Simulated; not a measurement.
Reactions of `C=C(O)B(C)N`.

Calculated with an electronic-structure code (gas phase, PBE0-D4/def2-TZVP geometries, no zero-point term in ΔE). CCSD(T)/CBS is the MP2 limit (def2-TZVPP, def2-QZVPP) plus CCSD(T) − MP2 in def2-TZVPP, frozen cores. This one scheme is used for every species, atoms too. Double bonds are as drawn, so ΔE can hold a change between cis and trans. DFT in def2-TZVPP. No spin–orbit coupling; open shells (•) take unrestricted orbitals. Spin–orbit coupling would lower the free atoms: a little for B, C, O. Bonds to Se are less sure, by a few kJ/mol each and by 10 to 20 or more in all where they break to atoms, as the def2 sets lack core-valence functions. Scalar relativity is left out up to krypton. One conformer a species, not always the lowest.

```json
{"reaction": "`C=C(O)B(C)N` + `OCF` → `C=C(O)OCF` + `CBN`", "HF/CBS(def2) (eV)": "0.41", "r2SCAN-D4 (eV)": "0.54", "CCSD(T)/CBS(def2) (eV)": "0.65"}
{"reaction": "`C=C(O)B(C)N` → `COCBC=N`", "HF/CBS(def2) (eV)": "2.63", "r2SCAN-D4 (eV)": "3.04", "CCSD(T)/CBS(def2) (eV)": "2.95"}
{"reaction": "`C=C(O)B(C)N` + `CC=[Se]` → `CB(N)C=[Se]` + `C=C(C)O`", "HF/CBS(def2) (eV)": "-0.11", "r2SCAN-D4 (eV)": "-0.08", "CCSD(T)/CBS(def2) (eV)": "-0.11"}
{"reaction": "`C=C(O)B(C)N` → `B/C=C(\\O)CN`", "HF/CBS(def2) (eV)": "2.17", "r2SCAN-D4 (eV)": "2.31", "CCSD(T)/CBS(def2) (eV)": "2.34"}
{"reaction": "`C=C(O)B(C)N` → B• + 3 C• + 8 H• + N• + O•", "HF/CBS(def2) (eV)": "43.11", "r2SCAN-D4 (eV)": "59.37", "CCSD(T)/CBS(def2) (eV)": "59.01"}
{"reaction": "`C=C(O)B(C)N` → `BC(O)C(=C)N`", "HF/CBS(def2) (eV)": "2.49", "r2SCAN-D4 (eV)": "2.64", "CCSD(T)/CBS(def2) (eV)": "2.61"}
{"reaction": "`C=C(O)B(C)N` → `B/N=C\\OCC`", "HF/CBS(def2) (eV)": "1.20", "r2SCAN-D4 (eV)": "1.32", "CCSD(T)/CBS(def2) (eV)": "1.47"}
{"reaction": "`C=C(O)B(C)N` → `BNCOC=C`", "HF/CBS(def2) (eV)": "1.22", "r2SCAN-D4 (eV)": "1.47", "CCSD(T)/CBS(def2) (eV)": "1.45"}
```

Largest T1 diagnostic: 0.016, for `CC=[Se]`.

Wall times of runs on species here (6 to 14 atoms): PBE0-D4/def2-TZVPP single point (12 runs), 0.9 to 6.5 s each; r2SCAN-D4/def2-TZVPP single point (12 runs), 1.6 to 9.5 s each; MP2/def2-QZVPP single point (12 runs), 4.3 to 46 s each; PBE0-D4/def2-TZVP relaxation (12 runs), 6.5 s to 2.2 min each; PBE0-D4/def2-TZVP vibrational analysis (5 runs), 24 s to 5 min each; CCSD(T)/def2-TZVPP single point (12 runs), 7.5 s to 20 min each. They ran on 2 to 4 threads of various AMD EPYC, Arm Neoverse and Intel Xeon processors (where recorded). Some hosts were shared, so the times are rough. The program was a development build.
